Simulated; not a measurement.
A geometry optimisation was started from the structure below. H6S2Si2 (intended: SMILES [SiH3]S[SiH2]S), H9 moved onto Si1.

```xyz
10

Si     1.2739     0.1592     0.2209
S      0.3593    -1.5828    -0.6440
Si    -1.6410    -0.9111    -0.2262
S     -2.2189     0.6172    -1.6207
H      0.9734     1.3425    -0.5976
H      0.7820     0.3585     1.5925
H      2.7314    -0.0306     0.2580
H     -1.7434    -0.4032     1.1504
H      0.9646    -1.1526     0.8077
H     -1.4813     1.6029    -0.9410
```
Charge 0, spin multiplicity 1.

Method: PBE0/def2-TZVP, restricted.

After 30 energy evaluations the energy has fallen by 65.0 kcal/mol and it rearranges. Against the start: No longer counted as bonds: Si1–H9 (1.47 → 2.67 Å). The end point (C1): minimum.

Final geometry:
```xyz
10

Si     1.4175     0.3449     0.4285
S      0.4496    -1.3380    -0.5432
Si    -1.9406    -0.8749     0.1100
S     -2.3928     0.2702    -1.6935
H      0.8929     1.5246    -0.2908
H      1.0721     0.3421     1.8663
H      2.8876     0.2312     0.2502
H     -1.3857     0.3043     0.9062
H      0.8008    -2.2485     0.3844
H     -1.8014     1.4441    -1.4179
```

Another start of this set ends 48.7 kcal/mol lower at this level (the intended structure, SMILES [SiH3]S[SiH2]S; C1). Bonds are judged by distance (1.2 times the sum of covalent radii, 1.32 for bridging hydrogen, 1.5 where pieces are held stiffly; atoms across a flat four-ring of two O, N, S or halogen bridges, and doubly bridged s-block atoms, are not joined).
